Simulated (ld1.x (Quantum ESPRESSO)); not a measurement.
## silicon (Si): ultrasoft pseudisation with PBE, non-relativistic reference atom.

- Element: silicon
- Generator: ld1.x (Quantum ESPRESSO) 7.5
- Type: ultrasoft
- Functional: PBE
- Relativity: non-relativistic
- Frozen core: [He]
- Valence charge: 12
- Reference configuration: 2s2 2p6 3s2 3p2
- Partial waves: 2s (bound): rc 0.80 bohr; 3s (bound): rc 0.80 bohr; 2p (bound): rcut 0.85, rcutus 1.05 bohr; 3p (bound): rcut 0.85, rcutus 1.05 bohr
- Local potential: all-electron potential smoothed inside 0.80 bohr (lloc = -1)
- Core correction: Bessel-smoothed model core, default radius (core density twice the valence density)
- Augmentation charge: PSQ, radius 0.65 bohr

All-electron outer shells of the reference configuration (PBE, non-relativistic, ld1.x):

```tsv
shell	level (eV)	outermost node (bohr)	outermost maximum (bohr)
1s	-1781.19	–	0.07
2s	-138.84	0.15	0.45
2p	-95.59	–	0.39
3s	-10.77	0.72	1.80
3p	-4.09	0.72	2.17
```

(1) Does the generator finish with these settings?

Results:

(1) No. ld1.x (Quantum ESPRESSO) 7.5 stopped with "run_pseudo: Errors in PS-KS equation": the pseudo-atom solver did not find the valence states with the expected number of nodes, which is the usual sign of a ghost state. Before that it printed "Warning: n=2, l=0 expected 1 nodes, found 0".

Timing: the run behind this lasted 0.46 s of wall time on one thread (processor not recorded).
